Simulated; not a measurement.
Harmonic frequencies (cm⁻¹) at PBE0-D4/def2-TZVP from the program: 91, 120, 131, 217, 227, 232, 280, 308, 344, 363, 405, 514, 631, 736, 805, 864, 906, 956, 1566, 2443, 2701, 3619, 3724, 3912.

Each molecule was computed in one conformer, which needn't be the lowest.

Which molecule is it?
A. `F[C@H]1[SiH2][C@@H]1Cl`
B. `N=C(O)[O][InH2]`
C. `NCSS`
D. `N[Si](O)(S)[SeH]`

D.

Wall-clock times of runs on species here: PBE0-D4/def2-TZVP vibrational analysis (4 runs), 1.8 to 2.4 min each. They ran on 2 to 4 threads of various AMD EPYC, Arm Neoverse and Intel Xeon processors (where recorded), plus one NVIDIA H100 GPU for one of the runs. Some shared hosts and GPUs; development build.
